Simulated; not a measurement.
Reactions of `BC[SiH](C)F`.

Computed with an electronic-structure code on PBE0-D4/def2-TZVP structures; ΔE is electronic, products minus reactants. CBS: MP2 limit from def2 TZ/QZ plus the TZ coupled-cluster correction, frozen cores. This one scheme is used for every species. No spin–orbit coupling; open shells (•) take unrestricted orbitals. One conformer a species, not always the lowest.

**Question.** Order these by ΔE at CCSD(T)/CBS, lowest first. (Estimate.)
A. `BC[SiH](C)F` + `CB(C)CO` → `C[SiH](F)CO` + `BCB(C)C`
B. `BC[SiH](C)F` + CH₃NH₂ → `CN[SiH](C)F` + `BC`
C. `BC[SiH](C)F` + `[OH][AlH2]` → `C[SiH](F)[O][AlH2]` + `BC`
D. `BC[SiH](C)F` + `CCO` → `CCO[SiH](C)F` + `BC`
E. `BC[SiH](C)F` → `[BH2]`• + `[CH2][SiH](C)F`•
F. `BC[SiH](C)F` → `B[Si](C)(C)F`
G. `BC[SiH](C)F` → `BC[SiH2]F` + `[CH2]` (triplet)

**Answer.** C (-117.5 kJ/mol), D (-95.0 kJ/mol), B (-51.2 kJ/mol), A (+17.3 kJ/mol), F (+50.0 kJ/mol), E (+468.2 kJ/mol), G (+488.8 kJ/mol).

Largest T1 diagnostic: 0.012, for `[OH][AlH2]`.

Wall times of runs on species here: PBE0-D4/def2-TZVP vibrational analysis (9 runs), 1.7 s to 3.5 min each. They ran on 2 to 4 threads of various AMD EPYC and Arm Neoverse processors (where recorded). Some shared hosts; development build.
